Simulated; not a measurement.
Results of a calculation; reference values are marked as such.
The mendelevium ion Md+ is in [Rn] 5f(5/2: 6, 7/2: 7) 7s1. Level of theory: Dirac Kohn-Sham, relativistic LDA (MacDonald-Vosko exchange, VWN5 correlation), spin-unpolarised, spherical densities, finite nucleus; Fermi nuclear charge, rms radius of each element as measured or else 0.836 A^(1/3) + 0.57 fm (a radial shooting solver on a logarithmic mesh with Libxc functionals). Sub-shells are occupied by j as written (lower j first in brackets). One electron is removed from 7s1/2, 6p3/2, 5f5/2, 5f7/2 in turn, with full relaxation. Which removal costs least, and what does each cost?

Answer. 7s1/2 12.978 eV; 5f7/2 18.518 eV; 5f5/2 20.787 eV; 6p3/2 34.746 eV. The 7s1/2 electron leaves first.

Timing: 5 timed runs behind this took 0.15 to 0.16 s of wall time each (median 0.15 s), on one thread (processor not recorded).
